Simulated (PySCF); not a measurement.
# How methods differ on the ionisation energy of Rn⁺

Rn⁺ [Xe] 4f14 5d10 6s2 6p5 (2P) → Rn²⁺ [Xe] 4f14 5d10 6s2 6p4 (3P), as a difference of total energies. Computed with PySCF 2.14 in aug-cc-pVTZ-PP with ECP60MDF (6s5p4d2f, 55 functions), with scalar relativity through the core potential. Correlated levels: valence: 5s2 5p6 5d10 frozen. The calculations carry no spin-orbit coupling.

**Question.** Order these methods by the ionisation energy they give, lowest first.
A. UHF
B. MP2 (valence)
C. CCSD (valence)
D. CCSD(T) (valence)

**Answer.** A (18.848 eV), B (19.535 eV), C (19.570 eV), D (19.600 eV).

Spin-orbit coupling is strong in these open shells (close to jj coupling). The scalar numbers leave it out and a first-order estimate fails, so it can dominate the gap to the real levels.

Errors of the correlated levels include the incompleteness of this basis and the frozen core.

For comparison: 18.99 ± 0.06 eV (theoretical estimate listed by NIST; NIST Atomic Spectra Database, ionization energies).
